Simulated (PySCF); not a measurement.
# Electronic absorption of C2H11FN2Si2

C₂H₁₁FN₂Si₂.
Z-matrix (Å and degrees, GFN2-xTB geometry), rows numbered from 1:
```
C 
N   1  1.4454
C   2  1.4549  1  113.30
Si  3  1.9060  2  111.64  1   -68.74
N   4  1.7337  3  106.38  2  -161.87
Si  5  1.7190  4  127.96  3  -172.81
F   6  1.6097  5  104.22  4  -177.08
H   1  1.0891  2  108.83  3    65.67
H   1  1.0889  2  108.97  3  -175.92
H   1  1.1017  2  113.39  3   -54.73
H   2  1.0171  1  108.75  3   121.78
H   3  1.0927  2  107.03  1   171.58
H   3  1.1041  2  111.61  1    55.29
H   4  1.4687  3  113.19  2    82.65
H   4  1.4667  3  110.18  2   -40.97
H   5  1.0076  4  116.67  3    17.54
H   6  1.4527  5  111.72  4    68.81
H   6  1.4544  5  113.05  4   -62.75
```

Level of theory: TDDFT PBE0/def2-SVPD, vertical, gas phase, core orbitals frozen in the response in PySCF 2.14.0, density-fitted response routines.

| state | λ (nm) | E (eV) | f | \|μ\| (D) | main configurations (H = HOMO, L = LUMO) |
| --- | --- | --- | --- | --- | --- |
| S1 | 227.1 | 5.46 | 0.0074 | 0.60 | H→L (72%), H→L+2 (18%), H→L+1 (9%) |
| S2 | 210.3 | 5.90 | 0.0068 | 0.55 | H→L+2 (52%), H→L (21%), H-1→L (14%) |
| S3 | 207.8 | 5.97 | 0.0044 | 0.44 | H-1→L (84%), H→L+2 (8%) |
| S4 | 205.1 | 6.05 | 0.0049 | 0.46 | H→L+1 (76%), H→L+2 (19%) |
| S5 | 189.2 | 6.55 | 0.0006 | 0.16 | H-1→L+1 (97%) |
| S6 | 187.4 | 6.62 | 0.0053 | 0.46 | H→L+3 (93%) |
| S7 | 176.1 | 7.04 | 0.0052 | 0.44 | H→L+4 (70%), H→L+5 (21%) |
| S8 | 173.6 | 7.14 | 0.0019 | 0.27 | H-1→L+2 (92%) |

Triplets (Tamm–Dancoff): T1 5.29 eV, H→L (53%), H→L+2 (32%), H→L+1 (12%); T2 5.69 eV, H-1→L (86%); T3 5.78 eV, H→L+2 (45%), H→L (38%), H-1→L (9%).

The lowest singlet comes at 227 nm (527 kJ/mol) in the ultraviolet; it is weak; its leading configuration is HOMO→LUMO (72%). The largest oscillator strength of a single state is 0.0074. Löwdin shares by element: HOMO nitrogen 58% or more, carbon 21%, hydrogen 5% or more (atoms not listed hold the other 16%); LUMO silicon 43%, hydrogen 10% or more, nitrogen 10% or more (atoms not listed hold the other 37%). The oscillator strengths of these states sum to 0.037; summed over the whole spectrum of an exact calculation they would give the number of electrons, 74 (Thomas–Reiche–Kuhn). Orbital energies (eV): HOMO-3 -9.49, HOMO-2 -9.12, HOMO-1 -7.54, HOMO -6.58, LUMO -0.15, LUMO+1 0.40, LUMO+2 0.56. Of the 8 states listed, none reaches f = 0.01 and none stays under 0.0005. No computed singlet lies in the visible range (380 to 750 nm); the lowest, at 227 nm, stands 2.20 eV above its violet end (3.26 eV). The window holds the lowest 8 singlets.

Time: 84 s wall; peak memory 0.97 GiB. Hardware: an Arm Neoverse N1 with one thread, shared host with 64 logical CPUs at a one-minute load of 62.

One conformer stands for the species.
